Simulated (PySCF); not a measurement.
Broadened absorption spectrum of C5H8FNSi

Compound: C5H8FNSi.
SMILES: `C[SiH2]n1cccc1F`

Theory: TDDFT CAM-B3LYP/def2-SVPD, vertical, gas phase, core orbitals frozen in the response in PySCF 2.14.0, density-fitted response routines. The structure is a single GFN2-xTB conformer in the gas phase; no vibrational or solvent corrections. Torsions of this conformer, `[CH3:1][SiH2:2][n:3]1[cH:4][cH:5][cH:6][c:7]1[F:8]`: C1–Si2–N3–C4 119°.

Each state is given a Gaussian of 0.5 eV full width at half maximum, with ε(max) = 2.175×10⁸ f / Δν̃ (Δν̃ the width in cm⁻¹). The width is an assumption, not a result. The curve ends short of the highest state used, and states not computed would add to its high-energy end.

(E (eV), ε (L mol⁻¹ cm⁻¹)): (5.22, 0), (5.28, 0), (5.33, 1), (5.39, 2), (5.45, 5), (5.51, 11), (5.57, 23), (5.63, 47), (5.69, 91), (5.74, 154), (5.80, 276), (5.86, 472), (5.92, 769), (5.98, 1189), (6.04, 1744), (6.10, 2423), (6.15, 3051), (6.21, 3817), (6.27, 4503), (6.33, 5010), (6.39, 5263), (6.45, 5248), (6.50, 5064), (6.56, 4733)

**Question.** Where are the band maxima, and which computed states make them?

**Answer.** 193 nm (6.42 eV), ε about 5300, made up of S2 (12%) and S3 (76%) (ε in L mol⁻¹ cm⁻¹; maxima over ε = 5, shares over 10%). The states used: S1 5.97 eV (f 0.0010); S2 6.21 eV (f 0.020); S3 6.41 eV (f 0.074); S4 6.59 eV (f 0.0098); S5 6.78 eV (f 0.011); S6 6.92 eV (f 0.011); S7 7.04 eV (f 0.078); S8 7.16 eV (f 0.0075).

**Question.** On this curve, what absorbance would a 10⁻⁵ mol/L sample give at 222 nm over a 1 cm path?

**Answer.** 222 nm is 5.585 eV, where ε is about 27 L mol⁻¹ cm⁻¹, so A = ε c l ≈ 0.00027 (Beer–Lambert, with the gas-phase spectrum and the assumed width).

**Question.** What would ε be at 6.42 eV, the highest of these maxima, with half the width (0.25 eV)?

**Answer.** About 8570 L mol⁻¹ cm⁻¹ against 5290, a factor of about 1.6; a lone state at its own centre would give exactly 2.

**Question.** Coming from long wavelengths, where does ε first pass 100 L mol⁻¹ cm⁻¹?

**Answer.** At about 218 nm (5.70 eV), 0.27 eV below S1.

Hardware: one thread of an x86-64 server, no GPU, shared host. Cost: 59 s.
